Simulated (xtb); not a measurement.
Relaxation of CH2F2Si (drawn as [CH][SiH](F)F). Method: GFN2-xTB as run in xtb 6.7.1.

```bash
xtb start.xyz --gfn 2 --chrg 0 --uhf 0 --ohess vtight --cycles 600 --iterations 500
```

```xyz
6

F      1.421014    -1.071345     0.099871
F     -1.249295    -1.407800     0.682015
C     -0.501153     0.678410    -1.192645
Si    -0.045438    -0.276094     0.345611
H      0.290417     1.423767    -1.412753
H      0.084448     0.653136     1.477834
```

Output:

```
   -------------------------------------------------
          |                Calculation Setup                |
           -------------------------------------------------

          program call               : xtb start.xyz --gfn 2 --chrg 0 --uhf 0 --ohess vtight --cycles 600 --iterations 500
          coordinate file            : start.xyz


           -------------------------------------------------
          |                 G F N 2 - x T B                 |
           -------------------------------------------------

        Reference                      10.1021/acs.jctc.8b01176
      * Hamiltonian:
        H0-scaling (s, p, d)           1.850000    2.230000    2.230000
        zeta-weighting                 0.500000
      * Dispersion:
        s8                             2.700000
        a1                             0.520000
        a2                             5.000000
        s9                             5.000000
      * Repulsion:
        kExp                           1.500000    1.000000
        rExp                           1.000000
      * Coulomb:
        alpha                          2.000000
        third order                    shell-resolved
        anisotropic                    true
        a3                             3.000000
        a5                             4.000000
        cn-shift                       1.200000
        cn-exp                         4.000000
        max-rad                        5.000000


          ...................................................
          :                      SETUP                      :
          :.................................................:
          :  # basis functions                  24          :
          :  # atomic orbitals                  23          :
          :  # shells                           11          :
          :  # electrons                        24          :
          :  max. iterations                   500          :
          :  Hamiltonian                  GFN2-xTB          :
          :  restarted?                      false          :
          :  GBSA solvation                  false          :
          :  PC potential                    false          :
          :  electronic temp.          300.0000000     K    :
          :  accuracy                    1.0000000          :
          :  -> integral cutoff          0.2500000E+02      :
          :  -> integral neglect         0.1000000E-07      :
          :  -> SCF convergence          0.1000000E-05 Eh   :
          :  -> wf. convergence          0.1000000E-03 e    :
          :  Broyden damping             0.4000000          :
          :  net charge                          0          :
          :  unpaired electrons                  0          :
          ...................................................

 iter      E             dE          RMSdq      gap      omega  full diag
   1    -14.2895151 -0.142895E+02  0.953E+00    0.57       0.0  T
   2    -14.3340933 -0.445781E-01  0.499E+00    0.46       1.0  T
   3    -14.3280759  0.601734E-02  0.278E+00    0.30       1.0  T
   4    -14.3419603 -0.138844E-01  0.984E-01    0.37       1.0  T
   5    -14.3420705 -0.110211E-03  0.484E-01    0.35       1.0  T
   6    -14.3421650 -0.944359E-04  0.182E-01    0.35       1.0  T
   7    -14.3421642  0.769202E-06  0.131E-01    0.35       1.0  T
   8    -14.3421677 -0.350623E-05  0.735E-02    0.35       1.0  T
   9    -14.3421720 -0.433286E-05  0.319E-02    0.35       1.3  T
  10    -14.3421753 -0.323159E-05  0.953E-03    0.35       4.3  T
  11    -14.3421753 -0.569947E-07  0.130E-03    0.35      31.4  T
  12    -14.3421753 -0.321222E-09  0.891E-04    0.35      45.8  T
  13    -14.3421753 -0.219237E-08  0.259E-04    0.35     157.7  T

   *** convergence criteria satisfied after 13 iterations ***

         #    Occupation            Energy/Eh            Energy/eV
      -------------------------------------------------------------
         1        2.0000           -0.8784708             -23.9044
       ...           ...                  ...                  ...
         6        2.0000           -0.5250278             -14.2867
         7        2.0000           -0.5215570             -14.1923
         8        2.0000           -0.5113732             -13.9152
         9        2.0000           -0.5071701             -13.8008
        10        2.0000           -0.4967144             -13.5163
        11        2.0000           -0.4729043             -12.8684
        12        1.9978           -0.4122682             -11.2184 (HOMO)
        13        0.0022           -0.3993074             -10.8657 (LUMO)
        14                         -0.1878825              -5.1125
        15                         -0.1759496              -4.7878
        16                         -0.1563291              -4.2539
        17                         -0.0318830              -0.8676
       ...                                ...                  ...
[...]
             Fermi-level           -0.4076703 Eh          -11.0933 eV

     #   Z          covCN         q      C6AA      α(0)
     1   9 F        0.705    -0.261    11.894     4.072
     2   9 F        0.705    -0.261    11.892     4.072
     3   6 C        1.804    -0.122    34.615     9.508
     4  14 Si       3.212     0.589   134.008    24.237
     5   1 H        0.924     0.089     1.884     2.147
     6   1 H        0.923    -0.035     3.753     3.030

 Mol. C6AA /au·bohr⁶  :        732.413209
 Mol. C8AA /au·bohr⁸  :      27656.691236
 Mol. α(0) /au        :         47.064581


Wiberg/Mayer (AO) data.
largest (>0.10) Wiberg bond orders for each atom

 ---------------------------------------------------------------------------
     #   Z sym  total        # sym  WBO       # sym  WBO       # sym  WBO
 ---------------------------------------------------------------------------
     1   9 F    1.204 --     4 Si   1.086
     2   9 F    1.204 --     4 Si   1.087
     3   6 C    2.257 --     4 Si   1.128     5 H    0.984
     4  14 Si   4.187 --     3 C    1.128     2 F    1.087     1 F    1.086
                             6 H    0.880
     5   1 H    0.992 --     3 C    0.984
     6   1 H    0.998 --     4 Si   0.880
 ---------------------------------------------------------------------------

Topologies differ in total number of bonds
Writing topology from bond orders to xtbtopo.mol

molecular dipole:
                 x           y           z       tot (Debye)
 q only:       -0.006       1.055      -0.015
   full:        0.023       1.378       0.224       3.548
molecular quadrupole (traceless):
                xx          xy          yy          xz          yz          zz
 q only:       -1.803       0.022      -0.103       0.452       0.237       1.906
  q+dip:       -3.070      -0.036       1.043       0.615      -0.231       2.027
   full:       -0.771      -0.119       0.848       0.073      -0.835      -0.077

           -------------------------------------------------
          |                Geometry Summary                 |
           -------------------------------------------------

      molecular mass/u    :       80.1089224
   center of mass at/Å    :        0.0152770      -0.5276037       0.1189257
  moments of inertia/u·Å² :        0.7248760E+02   0.7322210E+02   0.1215407E+03
rotational constants/cm⁻¹ :        0.2325589E+00   0.2302260E+00   0.1386995E+00

 * 3 selected distances

     #   Z          #   Z                                           value/Å
     1   9 F        4  14 Si                                      1.5996270 (max)
     2   9 F        4  14 Si                                      1.5994224
     4  14 Si       6   1 H                                       1.4440322 (min)

 * 2 distinct bonds (by element types)

   Z      Z             #   av. dist./Å        max./Å        min./Å
   1 H   14 Si          1     1.4440322     1.4440322     1.4440322
   9 F   14 Si          2     1.5995247     1.5996270     1.5994224

           -------------------------------------------------
          |               Frequency Printout                |
           -------------------------------------------------
 projected vibrational frequencies (cm⁻¹)
eigval :       -0.00    -0.00    -0.00    -0.00     0.00     0.00
eigval :       90.99   200.32   269.87   272.52   656.08   669.99
eigval :      773.88   785.66   852.37   872.25  2425.72  2964.88
 reduced masses (amu)
   1: 16.46   2: 21.27   3: 17.45   4: 17.15   5: 17.71   6: 19.82   7:  9.25   8: 18.42
   9: 20.15  10:  9.33  11:  2.61  12:  2.34  13:  6.32  14: 15.66  15: 19.53  16: 23.11
  17:  1.86  18:  1.87
 IR intensities (km·mol⁻¹)
   1:  3.40   2:  0.78   3:  0.76   4:  3.77   5:  3.75   6:  1.11   7:  8.68   8: 14.17
Refinement of some symmetry elements was terminated before convergence was reached.
Some symmetry elements may remain unidentified.
Molecule has the following symmetry elements: (sigma)
It seems to be the Cs point group
   9: 50.98  10: 52.01  11:193.38  12: 60.06  13: 29.24  14:159.42  15:133.77  16:244.53
  17:201.86  18: 21.35
 Raman intensities (Ä⁴*amu⁻¹)
   1:  0.00   2:  0.00   3:  0.00   4:  0.00   5:  0.00   6:  0.00   7:  0.00   8:  0.00
   9:  0.00  10:  0.00  11:  0.00  12:  0.00  13:  0.00  14:  0.00  15:  0.00  16:  0.00
  17:  0.00  18:  0.00
 output can be read by thermo (or use thermo option).
 writing <g98.out> molden fake output.
 recommended (thermochemical) frequency scaling factor: 1.0
           -------------------------------------------------
          |             Thermodynamic Functions             |
           -------------------------------------------------

cs  symmetry found (for desy threshold:  0.10E+00) used in thermo

          ...................................................
          :                      SETUP                      :
          :.................................................:
          :  # frequencies                          12      :
          :  # imaginary freq.                       0      :
          :  linear?                             false      :
          :  only rotor calc.                    false      :
          :  symmetry                               cs      :
          :  rotational number                       1      :
          :  scaling factor                  1.0000000      :
          :  rotor cutoff                   50.0000000 cm⁻¹ :
          :  imag. cutoff                  -20.0000000 cm⁻¹ :
          :.................................................:

    mode    ω/cm⁻¹     T·S(HO)/kcal·mol⁻¹    T·S(FR)/kcal·mol⁻¹   T·S(vib)
   ------------------------------------------------------------------------
       1     90.99    -1.08486 ( 91.64%)    -0.87857 (  8.36%)    -1.06763
       2    200.32    -0.63512 ( 99.61%)    -0.64512 (  0.39%)    -0.63516
       3    269.87    -0.47616 ( 99.88%)    -0.55690 (  0.12%)    -0.47625
       4    272.52    -0.47112 ( 99.89%)    -0.55401 (  0.11%)    -0.47121
   ------------------------------------------------------------------------

   temp. (K)  partition function   enthalpy   heat capacity  entropy
                                   cal/mol     cal/K/mol   cal/K/mol   J/K/mol
 298.15  VIB   10.0                 1742.988     11.445     10.369
         ROT  0.614E+05              888.752      2.981     24.889
         INT  0.615E+06             2631.741     14.426     35.259
         TR   0.694E+27             1481.254      4.968     39.039
         TOT                        4112.9945    19.3943    74.2979   310.8624

       T/K    H(0)-H(T)+PV         H(T)/Eh          T*S/Eh         G(T)/Eh
   ------------------------------------------------------------------------
    298.15    0.655447E-02    0.312373E-01    0.353013E-01   -0.406399E-02
   ------------------------------------------------------------------------

         :::::::::::::::::::::::::::::::::::::::::::::::::::::
         ::                  THERMODYNAMIC                  ::
         :::::::::::::::::::::::::::::::::::::::::::::::::::::
         :: total free energy         -14.309701608841 Eh   ::
         ::.................................................::
         :: total energy              -14.305637622277 Eh   ::
         :: zero point energy           0.024682872109 Eh   ::
         :: G(RRHO) w/o ZPVE           -0.028746858673 Eh   ::
         :: G(RRHO) contrib.           -0.004063986563 Eh   ::
         :::::::::::::::::::::::::::::::::::::::::::::::::::::

optimized geometry written to: xtbopt.xyz


           -------------------------------------------------
          | TOTAL ENERGY              -14.305637622277 Eh   |
          | TOTAL ENTHALPY            -14.274400276146 Eh   |
          | TOTAL FREE ENERGY         -14.309701608841 Eh   |
          | GRADIENT NORM               0.000067233858 Eh/α |
          | HOMO-LUMO GAP               0.343109528708 eV   |
           -------------------------------------------------
```

Outcome: the intended bonds are there; minimum. The multiplicity was held at 1; other spin states were not compared, and one may lie lower. Another start of this set ends 60.1 kcal/mol lower at this level (C=[Si](F)F; C2v). Bonds are judged by distance (1.2 times the sum of covalent radii, 1.32 for bridging hydrogen, 1.5 where pieces are held stiffly; atoms across a flat four-ring of two O, N, S or halogen bridges, and doubly bridged s-block atoms, are not joined).
